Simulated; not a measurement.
Reactions of C3H9NSi, SMILES `CC(=N)C[SiH3]`.

Isolated molecules relaxed with PBE0-D4/def2-TZVP; ΔE leaves out vibrations. CCSD(T)/CBS is the MP2 limit (def2-TZVPP, def2-QZVPP) plus CCSD(T) − MP2 in def2-TZVPP, frozen cores. This one scheme is used for every species. Functionals use def2-TZVPP. One conformer a species, not always the lowest.

```csv
reaction,CCSD(T)/CBS(def2) (eV)
`CC(=N)C[SiH3]` → `C=NC[SiH2]C`,?
`CC(=N)C[SiH3]` + `[OH][AlH2]` → `[AlH2][O]C[SiH3]` + `CC=N`,1.02
`CC(=N)C[SiH3]` + H₂ → `CC(C)=N` + SiH₄,-0.25
`CC(=N)C[SiH3]` + `BN[SiH2]O` → `BN[SiH2]OC` + `N=CC[SiH3]`,?
`CC(=N)C[SiH3]` → `CC(C)[Si]N`,-0.40
`CC(=N)C[SiH3]` → `C=CCN[SiH3]`,0.06
```

(1) Fill in the missing values. (Estimate.)

Largest T1 diagnostic: 0.013, for `[AlH2][O]C[SiH3]`.

Answers

(1) The calculation gave: `CC(=N)C[SiH3]` → `C=NC[SiH2]C`: +0.23 eV; `CC(=N)C[SiH3]` + `BN[SiH2]O` → `BN[SiH2]OC` + `N=CC[SiH3]`: +0.88 eV.

Wall-clock times of runs on species here: CCSD(T)/def2-TZVPP single point (13 runs), 0.1 s to 9.1 min each. They ran on 2 to 4 threads of various AMD EPYC, Arm Neoverse and Intel Xeon processors (where recorded). Some shared hosts; development build.
